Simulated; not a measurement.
Reaction (ligand exchange at a B–N bond): `CNBS` + `BS` → `BSBS` + CH₃NH₂

Gas-phase electronic energies from the program, PBE0-D4/def2-TZVP geometries. CCSD(T)/CBS adds triple-zeta CCSD(T) − MP2 to the extrapolated MP2 energy (def2 sets, frozen cores). This one scheme is used for every species. Functionals use def2-TZVPP. HSE06 is defined as in plane-wave codes. Each species was taken in one conformer, which may not be the lowest.

| level | ΔE (kcal/mol) |
| --- | --- |
| B97M-V | 16.1 |
| HSE06-D4 | 16.3 |
| r2SCAN | 16.8 |
| r2SCANh | 16.8 |
| r2SCAN0 | 16.9 |
| CCSD(T)/def2-SVP | 19.7 |
| SCS-MP2/def2-TZVPP | 16.5 |
| HF/def2-QZVPP | 17.7 |

Task: What does CCSD(T)/CBS give? (Best estimate.)

Result: The calculation gave: +16.1 kcal/mol. The listed levels differ from it by 0.0, 0.2, 0.7, 0.7, 0.8, 3.6, 0.4, 1.6 kcal/mol.

Largest T1 diagnostic among the species: 0.015.

In def2-TZVPP, CCSD(T) changes the Hartree–Fock value by −0.9 kcal/mol (the triples alone add −0.4 kcal/mol) and MP2 changes it by −1.8 kcal/mol. Leaving LDA and LC-ωPBE aside and taking each functional with its dispersion term where it has one, the values, not all of them listed here, spread over 3.3 kcal/mol, from revPBE-D4 to CAM-B3LYP-D4. LDA lies +2.7 kcal/mol from PBE without D4. At CCSD(T), def2-SVP lies +3.6 kcal/mol from the extrapolated value and def2-TZVPP +0.6 kcal/mol.

CCSD(T)/CBS has its own doubt, a few kJ/mol and more with outer-core shells, so smaller differences from it don't rank the levels.

Wall times of runs on species here (5 to 10 atoms): CCSD(T)/def2-SVP single point (4 runs), 0.3 to 3.7 s each; CAM-B3LYP-D4/def2-TZVPP single point (4 runs), 0.75 to 4 s each; PBE0-D4/def2-TZVP relaxation (4 runs), 4.1 to 25 s each; PBE0-D4/def2-TZVP vibrational analysis (4 runs), 8 s to 2.4 min each. They ran on 2 threads of various AMD EPYC, Arm Neoverse and Intel Xeon processors (where recorded). Some hosts were shared, and the program was a development build.
